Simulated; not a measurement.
The input (input.yaml):

```yaml
crystal:
  periodic: [false, false, false]
  atoms:
    - { symbol: Si, position_ang: [0.287151, 0.170404, 0.015742] }
    - { symbol: H, position_ang: [-0.29276, 0.133969, 1.615677] }
    - { symbol: Cl, position_ang: [2.158774, -0.475566, -0.602912] }
    - { symbol: Cl, position_ang: [-0.900875, 1.347581, -1.183533] }
    - { symbol: H, position_ang: [-0.409889, -1.125844, -0.087371] }
    - { symbol: S, position_ang: [1.202302, 2.17244, 1.059019] }
    - { symbol: H, position_ang: [2.273732, 1.580123, 1.61144] }
    - { symbol: H, position_ang: [0.181966, 0.992491, 1.690538] }
basis:
  gaussian: { orbitals: def2-SVP }
hamiltonian:
  xc: { name: BHLYP }
  dispersion: d4
md:
  timestep: 0.5
  n_steps: 200
  ensemble: nve
  temperature: 300.0
  initial_velocities: maxwell_boltzmann
  seed: 10040
```

Run as:

```bash
$ dft run input.yaml --threads 2 --pin off --max-ram 3072MiB --backend cpu --events-out ev --progress --plain --runs-dir out
```

Hardware: 2 threads of Arm Neoverse V1, on a shared host.

Problem. Roughly how long does this run take, and how much memory?

Solution. 6.9 min, with a peak of 0.2 GiB, for 201 ionic steps.
